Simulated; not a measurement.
`BN([SiH3])[SiH2][SiH3]` + `BN[SiH3]` → `BN([SiH3])[SiH3]` + `BN[SiH2][SiH3]` at 298.15 K and 1 bar (ligand exchange at the Si–N bond).

Gas-phase electronic energies from the program, PBE0-D4/def2-TZVP geometries. CCSD(T)/CBS adds triple-zeta CCSD(T) − MP2 to the extrapolated MP2 energy (def2 sets, frozen cores). Each species was taken in one conformer, which may not be the lowest.

```json
{"species": "`BN([SiH3])[SiH2][SiH3]`", "CCSD(T)/CBS energy (Eh)": "-952.80471", "H − E (kJ/mol)": "279.0", "S (J/(mol·K))": "410.8"}
{"species": "`BN[SiH3]`", "CCSD(T)/CBS energy (Eh)": "-372.22946", "H − E (kJ/mol)": "182.3", "S (J/(mol·K))": "292.7"}
{"species": "`BN([SiH3])[SiH3]`", "CCSD(T)/CBS energy (Eh)": "-662.52490", "H − E (kJ/mol)": "227.7", "S (J/(mol·K))": "348.7"}
{"species": "`BN[SiH2][SiH3]`", "CCSD(T)/CBS energy (Eh)": "-662.50812", "H − E (kJ/mol)": "233.4", "S (J/(mol·K))": "355.4"}
```

H − E and S are ideal-gas, rigid-rotor, harmonic terms from PBE0-D4/def2-TZVP, for one conformer and one mirror image of each species. 1 Eh = 2625.50 kJ/mol, R = 8.31446 J/(mol·K).

By hand: ΔE, ΔH, ΔS and ΔG.

ΔE = (-662.52490) + (-662.50812) − (-952.80471) − (-372.22946) = 0.00115 Eh = 3.0 kJ/mol. Δ(H − E) = 227.7 + 233.4 − 279.0 − 182.3 = -0.2, so ΔH = 2.8 kJ/mol. ΔS = 348.7 + 355.4 − 410.8 − 292.7 = 0.6 J/(mol·K). ΔG = 2.8 − 298.15 × (0.6)/1000 = 2.6 kJ/mol.

By hand: the equilibrium constant, and the temperature at which ΔG would vanish if ΔH and ΔS stayed fixed.

log₁₀ K = −ΔG/(RT ln 10) = -0.5. ΔG = 0 at ΔH/ΔS = 4667 K, far beyond where these terms or the molecules hold.

The number of gas molecules stays the same, so ΔS is small and ΔH decides. The sign of ΔG lies within the doubt. A doubt of 5 kJ/mol in ΔE shifts log₁₀ K by 0.9 here. Other conformers and mirror images would add mixing entropy, several J/(mol·K) or more a flexible species. Modes under 60 cm⁻¹, often nearly free rotors, make the harmonic entropy too high. These are equilibria of isolated gas molecules and say nothing of rates. Largest T1 diagnostic: 0.013 (customary marks: 0.02 for closed shells, 0.045 for open ones).

Wall-clock times of runs on species here (9 to 15 atoms): PBE0-D4/def2-TZVP relaxation (4 runs), 9 s to 1.9 min each; PBE0-D4/def2-TZVP vibrational analysis (4 runs), 32 s to 5.3 min each. They ran on 4 threads of various Arm Neoverse processors. The hosts were shared, and the program was a development build.
